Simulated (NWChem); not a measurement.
System: C$_{2}$H$_{6}$OSe; SMILES C(C[SeH])O

NWChem printed, in part:

```
             Northwest Computational Chemistry Package (NWChem) 7.3.0
             --------------------------------------------------------

 C1  symmetry detected

                             Geometry "geometry" -> ""
                             -------------------------

 Output coordinates in angstroms (scale by  1.889725989 to convert to a.u.)

  No.       Tag          Charge          X              Y              Z
 ---- ---------------- ---------- -------------- -------------- --------------
    1 O                    8.0000    -0.85174069     2.12744663    -0.09258909
    2 C                    6.0000     0.43954440     1.76273017     0.37180613
    3 C                    6.0000     0.99252250     0.50411100    -0.29250561
    4 Se                  34.0000    -0.12316259    -1.10938552     0.03190803
    5 H                    1.0000    -0.77307605     2.38233987    -1.02553731
    6 H                    1.0000     1.15936948     2.58514984     0.21918607
    7 H                    1.0000     0.33483569     1.60599524     1.44881353
    8 H                    1.0000     1.97889578     0.26114517     0.11409810
    9 H                    1.0000     1.09763293     0.64368184    -1.37332418
   10 H                    1.0000    -1.38860573    -0.37982453    -0.20319973

 Effective nuclear repulsion energy (a.u.)     255.1102041245

                                 NWChem DFT Module
                                 -----------------

 Summary of "ao basis" -> "ao basis" (spherical)
 ------------------------------------------------------------------------------
       Tag                 Description            Shells   Functions and Types
 ---------------- ------------------------------  ------  ---------------------
 O                         def2-tzvp                11       31   5s3p2d1f
 C                         def2-tzvp                11       31   5s3p2d1f
 Se                        def2-tzvp                16       48   6s5p4d1f
 H                         def2-tzvp                 4        6   3s1p

            General Information
            -------------------
          SCF calculation type: DFT
          Wavefunction type:  closed shell.
          No. of atoms     :    10
          No. of electrons :    60
           Alpha electrons :    30
            Beta electrons :    30
          Charge           :     0
          Spin multiplicity:     1
          Use of symmetry is: off; symmetry adaption is: off
          Maximum number of iterations: 150
          AO basis - number of functions:   177
                     number of shells:    73
          Convergence on energy requested:  1.00D-06
          Convergence on density requested:  1.00D-05
          Convergence on gradient requested:  5.00D-04

              XC Information
              --------------
                         B3LYP Method XC Potential
                     Hartree-Fock (Exact) Exchange  0.200
                        Slater Exchange Functional  0.800 local
                    Becke 1988 Exchange Functional  0.720 non-local
              Lee-Yang-Parr Correlation Functional  0.810
                  VWN I RPA Correlation Functional  0.190 local

             Grid Information
             ----------------
          Grid used for XC integration:  medium
          Radial quadrature: Mura-Knowles
          Angular quadrature: Lebedev.
          Tag              B.-S. Rad. Rad. Pts. Rad. Cut. Ang. Pts.
          ---              ---------- --------- --------- ---------
          O                   0.60       49          10.0       434
          C                   0.70       49          10.0       434
          Se                  1.15      112          11.0       590
          H                   0.35       45          11.0       434
          Grid pruning is: on
          Number of quadrature shells:   529
          Spatial weights used:  Erf1

      Superposition of Atomic Density Guess
      -------------------------------------

 Sum of atomic energies:       -2552.93234542

      Non-variational initial energy
      ------------------------------

 Total energy =   -2554.796807
 1-e energy   =   -4058.213038
 2-e energy   =    1248.306026
 HOMO         =      -0.269327
 LUMO         =       0.027919

------------------------------------------------------------
EAF file 0: "./job.aoints.0" size=568328192 bytes
------------------------------------------------------------
               write      read    awrite     aread      wait
               -----      ----    ------     -----      ----
     calls:     1084         0         0         0         0
   data(b): 5.68e+08  0.00e+00  0.00e+00  0.00e+00
   time(s): 0.00e+00  0.00e+00  0.00e+00  0.00e+00  0.00e+00
rate(mb/s): 0.00e+00  0.00e+00
------------------------------------------------------------

     ---------------------------------------------
      Total Density - Mulliken Population Analysis
     ---------------------------------------------

    Atom       Charge   Shell Charges
 -----------   ------   -------------------------------------------------------
    1 O    8     8.69   0.79  1.18  0.59  0.94  0.26  1.97  2.14  0.80  0.00  0.02  0.00
    2 C    6     5.97   0.86  1.12  0.53  0.63  0.12  1.10  1.19  0.29  0.03  0.10  0.01
    3 C    6     6.27   0.86  1.12  0.54  0.68  0.08  1.14  1.36  0.39  0.01  0.07  0.00
    4 Se  34    34.30   2.00  2.00  1.16  0.78  0.99  0.91  6.00  5.93  0.98  2.33  1.14  8.96  1.04  0.01  0.05  0.01
    5 H    1     0.56   0.20  0.26  0.06  0.04
    6 H    1     0.87   0.25  0.46  0.14  0.02
    7 H    1     0.87   0.25  0.46  0.14  0.02
    8 H    1     0.84   0.24  0.44  0.13  0.02
    9 H    1     0.84   0.25  0.45  0.12  0.02
   10 H    1     0.80   0.19  0.43  0.16  0.02

   convergence    iter        energy       DeltaE   RMS-Dens  Diis-err
 ---------------- ----- ----------------- --------- --------- ---------
 d= 0,ls=0.0,diis     1  -2556.6138657032 -2.81D+03  5.15D-03  1.08D+00
 d= 0,ls=0.0,diis     2  -2556.6144975605 -6.32D-04  3.43D-03  8.21D-01
 d= 0,ls=0.0,diis     3  -2556.6721925901 -5.77D-02  1.08D-03  2.00D-01
 d= 0,ls=0.0,diis     4  -2556.6899858867 -1.78D-02  2.49D-04  3.47D-03
 d= 0,ls=0.0,diis     5  -2556.6902790707 -2.93D-04  8.06D-05  3.85D-04
  Resetting Diis
 d= 0,ls=0.0,diis     6  -2556.6903271673 -4.81D-05  1.31D-05  8.48D-06
 d= 0,ls=0.0,diis     7  -2556.6903281621 -9.95D-07  7.06D-06  6.55D-07

         Total DFT energy =    -2556.690328162073
      One electron energy =    -4061.840384248047
           Coulomb energy =     1358.922374464596
    Exchange-Corr. energy =     -108.882522503166
 Nuclear repulsion energy =      255.110204124543

 Numeric. integr. density =       60.000019029925

                       DFT Final Molecular Orbital Analysis
                       ------------------------------------

 Vector   28  Occ=2.000000D+00  E=-3.221521D-01
              MO Center=  2.5D-02, -2.8D-01, -1.7D-03, r^2= 3.7D+00
   Bfn.  Coefficient  Atom+Function         Bfn.  Coefficient  Atom+Function
  ----- ------------  ---------------      ----- ------------  ---------------
   110      0.333207   4 Se py              104     -0.241616   4 Se py
   107      0.216444   4 Se py               99     -0.209878   4 Se s
   113      0.207014   4 Se py               98     -0.179079   4 Se s
     7      0.155928   1 O  py               10      0.129569   1 O  py
    68     -0.126106   3 C  px               69     -0.124846   3 C  py

 Vector   29  Occ=2.000000D+00  E=-2.962776D-01
              MO Center= -3.2D-01,  1.7D+00, -4.5D-02, r^2= 2.4D+00
   Bfn.  Coefficient  Atom+Function         Bfn.  Coefficient  Atom+Function
  ----- ------------  ---------------      ----- ------------  ---------------
     7      0.382313   1 O  py               10      0.312740   1 O  py
    13      0.271362   1 O  py              149     -0.163583   6 H  s
    69      0.148900   3 C  py               38     -0.135661   2 C  py
    72      0.129615   3 C  py              150     -0.104973   6 H  s
     8      0.101495   1 O  pz              148     -0.091207   6 H  s

 Vector   30  Occ=2.000000D+00  E=-2.288314D-01
              MO Center= -1.0D-01, -9.7D-01,  1.1D-02, r^2= 2.2D+00
   Bfn.  Coefficient  Atom+Function         Bfn.  Coefficient  Atom+Function
  ----- ------------  ---------------      ----- ------------  ---------------
   111      0.460126   4 Se pz              114      0.377916   4 Se pz
   105     -0.316183   4 Se pz              108      0.290764   4 Se pz
   110      0.118418   4 Se py              102      0.096199   4 Se pz
   113      0.094351   4 Se py              168      0.088137   9 H  s
   104     -0.078199   4 Se py              167      0.077161   9 H  s

 Vector   31  Occ=0.000000D+00  E=-4.000666D-03
              MO Center=  9.8D-02, -3.0D-01, -2.4D-01, r^2= 5.6D+00
   Bfn.  Coefficient  Atom+Function         Bfn.  Coefficient  Atom+Function
  ----- ------------  ---------------      ----- ------------  ---------------
    67      1.794344   3 C  s               112     -0.862319   4 Se px
   168     -0.730941   9 H  s               174     -0.715643  10 H  s
   162     -0.619572   8 H  s               144     -0.423186   5 H  s
   156     -0.367549   7 H  s                75     -0.322161   3 C  py
    36      0.313959   2 C  s                 5      0.256450   1 O  s

[...]
```

Level: B3LYP/def2-TZVP. Structure relaxed at the B3LYP/6-31G* (spherical d) level.

Q: Reconstruct the input file.

A: Several could match; the one computed here: the input that was run:
```
start job
memory heap 200 mb stack 900 mb global 1100 mb
geometry units angstroms noautoz
  O     -0.885588     2.067674    -0.098216
  C      0.420770     1.756717     0.363122
  C      1.002810     0.491878    -0.263479
  Se    -0.061851    -1.140540     0.130319
  H     -0.824598     2.291727    -1.040358
  H      1.114654     2.593565     0.173318
  H      0.332472     1.635044     1.446115
  H      2.000229     0.291766     0.139512
  H      1.091967     0.596282    -1.349687
  H     -1.350479    -0.456304    -0.114916
end
basis spherical
  * library def2-tzvp
end
dft
  xc b3lyp
  iterations 150
  semidirect filesize 400000000
  mulliken
end
task dft energy
```
